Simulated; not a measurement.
Ionisation of the einsteinium ion Es+, [Rn] 5f11 7s1, to [Rn] 5f11 as the strength of local exchange is varied. Calculated with a radial shooting solver on a logarithmic mesh with Libxc functionals: Dirac Kohn-Sham, Slater X-alpha exchange (alpha = 2/3 is LDA exchange), no correlation, spin-unpolarised, spherical densities, finite nucleus; open shells fill j = l - 1/2 first; Fermi nuclear charge, rms radius 5.85 fm (estimated from 0.836 A^(1/3) + 0.57 fm).

\begin{tabular}{lrrrrr}
alpha & E(Es+) (hartree) & exchange (hartree) & IE (eV) & -e of the level emptied (eV) & <r> of it (bohr) \\ \hline
0.598 & -33888.5189 & -467.8691 & 11.411 & 8.447 (7s1/2) & 3.628 \\
0.643 & -33923.7460 & -503.6353 & 11.655 & 8.688 (7s1/2) & 3.592 \\
0.667 & -33942.5498 & -522.7422 & 11.786 & 8.819 (7s1/2) & 3.573 \\
0.818 & -34061.1112 & -643.4605 & 12.636 & 9.669 (7s1/2) & 3.458 \\
0.883 & -34112.2824 & -695.6926 & 13.013 & 10.050 (7s1/2) & 3.410 \\
\end{tabular}

NIST Atomic Spectra Database: 12.2 +/- 0.4 eV (semi-empirical). The Delta-SCF value meets it near alpha = 0.74. Spin polarisation and multiplet splitting are left out, so open shells lie too high by an amount that depends on their filling.

Beside tabulated values, note that spin-unpolarised runs miss the spin-polarisation part of the exchange energy of open shells.

Run times: 10 timed runs behind this took 0.18 to 0.19 s of wall time each (median 0.19 s), on one thread (processor not recorded).
